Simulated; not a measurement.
Harmonic frequencies (cm⁻¹) at PBE0-D4/def2-TZVP from the program: 116, 132, 166, 317, 432, 450, 694, 701, 2204.

Question: Which molecule is it?
A. `[Cl][GeH]([Cl])[Br]`
B. `[I][Ge]([I])([I])[I]`
C. `[F][GeH2][SH]`
D. `[F][Ge]([F])([F])[I]`

Answer: A.

Wall times of runs on species here: PBE0-D4/def2-TZVP vibrational analysis (4 runs), 48 to 88 s each. They ran on 2 to 4 threads of AMD EPYC 7R13 or Arm Neoverse V2 (where recorded), plus one NVIDIA H100 GPU for one of the runs. Some shared hosts and GPUs; development build.
